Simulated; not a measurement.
Reactions of C2H8NP, SMILES `CN(C)P`.

Program: an electronic-structure code. Geometries: PBE0-D4/def2-TZVP. ΔE: electronic, gas phase. CCSD(T)/CBS is the MP2 limit (def2-TZVPP, def2-QZVPP) plus CCSD(T) − MP2 in def2-TZVPP, frozen cores. This one scheme is used for every species. DFT in def2-TZVPP. Elements past krypton have def2 core potentials. For Ge, In, Sn outer-core shells are correlated without core-valence functions, which leaves a few kJ/mol of doubt a bond. Scalar relativity is left out up to krypton. One conformer a species, not always the lowest.

```json
{"reaction": "`CN(C)P` + `OCS[SiH3]` → `COCS[SiH3]` + `CNP`", "HF/CBS(def2) (eV)": "0.04", "r2SCAN-D4 (eV)": "0.12", "CCSD/CBS(def2) (eV)": "0.14", "B2PLYP (eV)": "0.11", "CCSD(T)/CBS(def2) (eV)": "0.15"}
{"reaction": "`CN(C)P` + `CBN` → `CB(N)P` + `CNC`", "HF/CBS(def2) (eV)": "-0.19", "r2SCAN-D4 (eV)": "-0.33", "CCSD/CBS(def2) (eV)": "-0.27", "B2PLYP (eV)": "-0.25", "CCSD(T)/CBS(def2) (eV)": "-0.28"}
{"reaction": "`CN(C)P` + `O[SiH]([SiH3])[AlH][Cl]` → `O[SiH]([SiH3])P` + `C[N](C)[AlH][Cl]`", "HF/CBS(def2) (eV)": "-1.39", "r2SCAN-D4 (eV)": "-1.48", "CCSD/CBS(def2) (eV)": "-1.44", "B2PLYP (eV)": "-1.45", "CCSD(T)/CBS(def2) (eV)": "-1.45"}
{"reaction": "`CN(C)P` + `C[SiH2][AlH][OH]` → `[OH][AlH][SiH2]P` + `CN(C)C`", "HF/CBS(def2) (eV)": "0.20", "r2SCAN-D4 (eV)": "0.07", "CCSD/CBS(def2) (eV)": "0.13", "B2PLYP (eV)": "0.14", "CCSD(T)/CBS(def2) (eV)": "0.12"}
{"reaction": "`CN(C)P` + `[SH][SnH3]` → `[PH2][SnH2][SH]` + `CNC`", "HF/CBS(def2) (eV)": "-0.51", "r2SCAN-D4 (eV)": "-0.62", "CCSD/CBS(def2) (eV)": "-0.61", "B2PLYP (eV)": "-0.58", "CCSD(T)/CBS(def2) (eV)": "-0.62"}
{"reaction": "`CN(C)P` + H₂S → `PS` + `CNC`", "HF/CBS(def2) (eV)": "-0.22", "r2SCAN-D4 (eV)": "-0.25", "CCSD/CBS(def2) (eV)": "-0.20", "B2PLYP (eV)": "-0.22", "CCSD(T)/CBS(def2) (eV)": "-0.20"}
{"reaction": "`CN(C)P` + `[NH2][InH][Cl]` → `[CH3][In]([NH2])[Cl]` + `CNP`", "HF/CBS(def2) (eV)": "-0.47", "r2SCAN-D4 (eV)": "-0.49", "CCSD/CBS(def2) (eV)": "-0.55", "B2PLYP (eV)": "-0.53", "CCSD(T)/CBS(def2) (eV)": "-0.54"}
{"reaction": "`CN(C)P` + `[CH3][GeH2][SH]` → `[PH2][GeH2][SH]` + `CN(C)C`", "HF/CBS(def2) (eV)": "0.13", "r2SCAN-D4 (eV)": "0.00", "CCSD/CBS(def2) (eV)": "0.09", "B2PLYP (eV)": "0.06", "CCSD(T)/CBS(def2) (eV)": "0.07"}
{"reaction": "`CN(C)P` + `O[SiH2]S[SiH3]` → `CO[SiH2]S[SiH3]` + `CNP`", "HF/CBS(def2) (eV)": "0.23", "r2SCAN-D4 (eV)": "0.35", "CCSD/CBS(def2) (eV)": "0.36", "B2PLYP (eV)": "0.34", "CCSD(T)/CBS(def2) (eV)": "0.37"}
{"reaction": "`CN(C)P` + `O[SiH](O)N[SiH2]F` → `F[SiH2]NP` + `CN(C)[SiH](O)O`", "HF/CBS(def2) (eV)": "0.12", "r2SCAN-D4 (eV)": "0.15", "CCSD/CBS(def2) (eV)": "0.14", "B2PLYP (eV)": "0.13", "CCSD(T)/CBS(def2) (eV)": "0.15"}
```

Largest T1 diagnostic: 0.014, for `[OH][AlH][SiH2]P`.

Wall-clock times of runs on species here (3 to 15 atoms): PBE0-D4/def2-TZVPP single point (26 runs), 0.25 to 14 s each on 2 to 4 threads, plus one NVIDIA H100 GPU for 2 of the runs; CCSD(T)/def2-QZVPP single point (3 runs), 8 to 47 s each on 2 threads, plus one NVIDIA H100 GPU for one of the runs; PBE0-D4/def2-TZVP relaxation (26 runs), 0.6 s to 2.9 min each on 2 to 4 threads, plus one NVIDIA H100 GPU for 2 of the runs; PBE0-D4/def2-TZVP vibrational analysis (21 runs), 2.9 s to 5.3 min each on 2 to 4 threads. They ran on various AMD EPYC, Arm Neoverse and Intel Xeon processors (where recorded). Some hosts and some GPUs were shared with other jobs. The program was a development build.
